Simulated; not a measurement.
Fractional charge and spin in the 7s shell of hassium: the spin-up occupation runs from 0 to 1 and the spin-down occupation from 0 to 1; the fullest corner is Hs2+, [Rn] 5f14 6d(up 2, down 2) 7s(up 1, down 1). Calculated with a radial shooting solver on a logarithmic mesh with Libxc functionals: scalar-relativistic Kohn-Sham, PBE, spin-polarised, spherical densities, point nucleus. Energy (eV) minus the two flat planes that join the four corners (they meet along the diagonal where the two added fractions sum to one electron); zero is where a piecewise linear energy would lie.

\begin{tabular}{lrrrrr}
down \ up & 0 & 0.25 & 0.5 & 0.75 & 1 \\ \hline
0 & 0.000 & -0.822 & -1.093 & -0.818 & 0.000 \\
0.25 & -0.822 & -1.035 & -0.703 & 0.168 & -0.780 \\
0.5 & -1.093 & -0.703 & 0.225 & -0.671 & -1.037 \\
0.75 & -0.818 & 0.168 & -0.671 & -0.984 & -0.775 \\
1 & 0.000 & -0.780 & -1.037 & -0.775 & 0.000 \\
\end{tabular}

Corners above the fullest one (they belong to Hs3+ and the next ion): (up 1, down 0) 28.897 eV, (up 0, down 1) 28.897 eV, (up 0, down 0) 67.216 eV. With half an added electron in each spin the energy lies 0.225 eV from the planes, and with half an added electron in spin up alone -1.093 eV. The planes are only a guide here: the flat-plane condition holds for ground states with one frontier orbital, while this shell lies below other occupied shells, so the corners above the fullest one are inner-hole states and not the ground states of those ions.

Time and hardware: 15 timed runs behind this needed 0.52 to 0.56 s of wall time each (median 0.55 s), on one thread (processor not recorded).
